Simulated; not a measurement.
Isoelectronic series with 58 electrons, each ion in its NIST ground configuration. All-electron calculation, scalar-relativistic Kohn-Sham, PBE, spin-polarised, spherical densities, point nucleus; open shells are filled with parallel spins first (spin-orbit coupling, left out, can overturn this in heavy ions). Program: a radial shooting solver on a logarithmic mesh with Libxc functionals. Total energies (hartree) and orbital eigenvalues (eV) (* marks an orbital that is empty in some or all of the ions):

ion            configuration  E (hartree)      4f up   5p down*     5p up*
Ce          [Xe] 4f1 5d1 6s2   -8860.4696    -5.7098   -22.7694   -23.5458
Eu5+   [Kr] 4d10 4f5 5s2 5p5  -10838.5099   -70.7743   -78.7962   -81.6198
Er10+     [Kr] 4d10 4f10 5s2  -13056.7236  -171.2873  -170.3169  -172.3018
Ta15+     [Kr] 4d10 4f11 5s1  -15526.4065  -337.4126  -298.8150  -302.4005
Pt20+         [Kr] 4d10 4f12  -18256.9910  -545.0281  -459.0640  -460.2658
Bi25+         [Kr] 4d10 4f12  -21260.0738  -808.4723  -652.3979  -653.6884
Ra30+         [Kr] 4d10 4f12  -24550.9222  -1116.605  -876.8234  -878.2145
Np35+         [Kr] 4d10 4f12  -28149.3756  -1468.695  -1132.584  -1134.084
Cf40+         [Kr] 4d10 4f12  -32080.6341  -1864.324  -1420.115  -1421.730
Lr45+         [Kr] 4d10 4f12  -36377.5240  -2303.250  -1739.990  -1741.727

4f up drops below 5p up between Er10+ and Ta15+.

Cost: 10 timed runs behind this needed 0.31 to 0.38 s of wall time each (median 0.33 s), on one thread (processor not recorded).
